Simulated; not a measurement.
`CN[SiH](F)S` → `C[NH]`• + `F[SiH]S`•  (homolysis of the N–Si bond)

Computed with an electronic-structure code on PBE0-D4/def2-TZVP structures; ΔE is electronic, products minus reactants. CCSD(T)/CBS adds triple-zeta CCSD(T) − MP2 to the extrapolated MP2 energy (def2 sets, frozen cores). DFT in def2-TZVPP. B3LYP here is the variant with VWN-RPA as its local correlation; programs differ in this. No spin–orbit coupling; open shells (•) take unrestricted orbitals. Each species was taken in one conformer, which may not be the lowest.

```
             level  ΔE (eV)
       LDA (SPW92)     5.10
          B3LYP-D4     4.43
          BHLYP-D4     4.46
             BHLYP     4.33
RPA@PBE/def2-TZVPP     4.41
     CCSD/def2-SVP     4.44
  CCSD(T)/def2-SVP     4.48
     HF/def2-QZVPP     3.45
```

Q: What does CCSD(T)/CBS give? (An estimate is asked.)

A: the program gave: +4.76 eV. The listed levels differ from it by 0.34, -0.33, -0.30, -0.43, -0.35, -0.32, -0.28, -1.31 eV.

Largest T1 diagnostic among the species: 0.015.

From BLYP to BHLYP (50 % exact exchange), in def2-TZVPP and without D4, ΔE moves by +0.27 eV. Leaving LDA and LC-ωPBE aside and taking each functional with its dispersion term where it has one, the values, not all of them listed here, spread over 0.45 eV, from revPBE-D4 to ωB97M-V. LDA lies +0.82 eV from PBE without D4, its usual overbinding. At CCSD(T), def2-SVP lies −0.27 eV from the extrapolated value and def2-TZVPP −0.14 eV: correlation converges slowly with the basis, and small sets miss more of it in the bonded molecule than in its fragments.

CCSD(T)/CBS has its own doubt, a few kJ/mol and more with outer-core shells, so smaller differences from it don't rank the levels.

Wall times of runs on species here (5 to 11 atoms): CCSD(T)/def2-SVP single point (3 runs), 0.75 to 4.3 s each; PBE-D4/def2-TZVPP single point (3 runs), 1.3 to 2.5 s each; BHLYP-D4/def2-TZVPP single point (3 runs), 1.3 to 3.1 s each; B97M-V/def2-TZVPP single point (3 runs), 4.2 to 9.5 s each; PBE0-D4/def2-TZVP relaxation (3 runs), 7.5 to 39 s each; PBE0-D4/def2-TZVP vibrational analysis (3 runs), 26 s to 2.2 min each. They ran on 2 to 4 threads of AMD EPYC 7B13 (where recorded). Some hosts were shared with other jobs. The program was a development build.
